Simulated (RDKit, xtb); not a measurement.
Species: fluoro(dimethyl)silane, C₂H₇FSi, net charge 0, singlet state. SMILES: C[SiH](C)F

Atoms: Si1, C2, C3, F4, H5, H6, H7, H8, H9, H10, H11. Bonds: Si1-C2, Si1-C3, Si1-F4, Si1-H5, C2-H6, C2-H7, C2-H8, C3-H9, C3-H10, C3-H11.

Optimised bond lengths (Å) and angles (degrees) at several levels: UFF with RDKit; GFN1-xTB with xtb; GFN2-xTB with xtb.

| coordinate | UFF | GFN1-xTB | GFN2-xTB |
|---|---|---|---|
| Si1-C2 | 1.867 | 1.904 | 1.893 |
| Si1-F4 | 1.686 | 1.591 | 1.621 |
| Si1-H5 | 1.470 | 1.449 | 1.459 |
| C2-H6 | 1.109 | 1.094 | 1.086 |
| C2-H7 | 1.109 | 1.096 | 1.086 |
| C2-Si1-C3 | 109.5 | 112.7 | 112.2 |
| C2-Si1-F4 | 109.5 | 107.3 | 106.9 |
| C2-Si1-H5 | 109.4 | 112.1 | 113.3 |
| F4-Si1-H5 | 109.5 | 104.8 | 103.5 |
| Si1-C2-H6 | 109.4 | 113.9 | 111.7 |
